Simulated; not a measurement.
Reaction (homolysis of the C–Si bond): `F[SiH](Cl)C[SiH3]` → `[CH2][SiH3]`• + `F[SiH]Cl`•

Calculated with an electronic-structure code (gas phase, PBE0-D4/def2-TZVP geometries, no zero-point term in ΔE). CCSD(T)/CBS adds triple-zeta CCSD(T) − MP2 to the extrapolated MP2 energy (def2 sets, frozen cores). This one scheme is used for every species. DFT in def2-TZVPP. B3LYP here is the variant with VWN-RPA as its local correlation; programs differ in this. No spin–orbit coupling; open shells (•) take unrestricted orbitals. One conformer a species, not always the lowest.

`F[SiH](Cl)C[SiH3]`:

Cartesian coordinates in Å:
```
F -0.798 1.868 1.106
Si -1.161 0.994 -0.176
Cl -1.698 2.291 -1.664
C 0.305 -0.005 -0.671
Si 1.008 -1.113 0.677
H -2.343 0.175 0.158
H 1.092 0.669 -1.026
H 0.009 -0.630 -1.521
H 1.608 -0.290 1.757
H -0.074 -1.954 1.255
H 2.051 -2.005 0.106
```

`[CH2][SiH3]`•:

Cartesian coordinates in Å:
```
C 0.779 -0.550 -0.567
Si -0.511 0.354 0.384
H 0.544 -1.374 -1.233
H 1.828 -0.274 -0.537
H -1.078 1.483 -0.410
H -1.631 -0.560 0.733
H 0.069 0.922 1.630
```

`F[SiH]Cl`•:

Z-matrix (Å, degrees):
```
Si
F 1 1.595
Cl 1 2.044 2 108.5
H 1 1.491 2 107.3 3 -117.0
```

CCSD(T)/CBS gives +413.3 kJ/mol.

Question: Another level gave +388.9 kJ/mol. Which?
A. B3LYP/def2-TZVPP
B. PBE-D4/def2-TZVPP
C. HF/def2-TZVPP
D. ωB97X-V/def2-TZVPP

Answer: B. PBE-D4 388.9, B3LYP 367.7, HF/def2-TZVPP 292.5, ωB97X-V 410.7 kJ/mol.

Largest T1 diagnostic among the species: 0.013.

The D4 term adds +17.6 kJ/mol with B3LYP and +9.7 kJ/mol with PBE0; it sums over pairs of atoms, weighted by their polarisabilities, and B3LYP, whose exchange is more repulsive, gets the larger term. From PBE to PBE0 (25 % exact exchange), in def2-TZVPP and without D4, ΔE moves by +6.8 kJ/mol.

CCSD(T)/CBS has its own doubt, a few kJ/mol and more with outer-core shells, so smaller differences from it don't rank the levels.

Wall times of runs on species here (4 to 11 atoms): PBE-D4/def2-TZVPP single point (3 runs), 1.3 to 3.1 s each on 2 to 4 threads; wB97X-V/def2-TZVPP single point (3 runs), 3.5 to 10 s each on 2 to 4 threads; PBE0-D4/def2-TZVP relaxation (3 runs), 9.5 to 55 s each on 2 to 4 threads; PBE0-D4/def2-TZVP vibrational analysis (2 runs), 25 to 43 s each on 2 threads. They ran on AMD EPYC 7R13 or Arm Neoverse V1 (where recorded). Some hosts were shared, so the times are rough. The program was a development build.
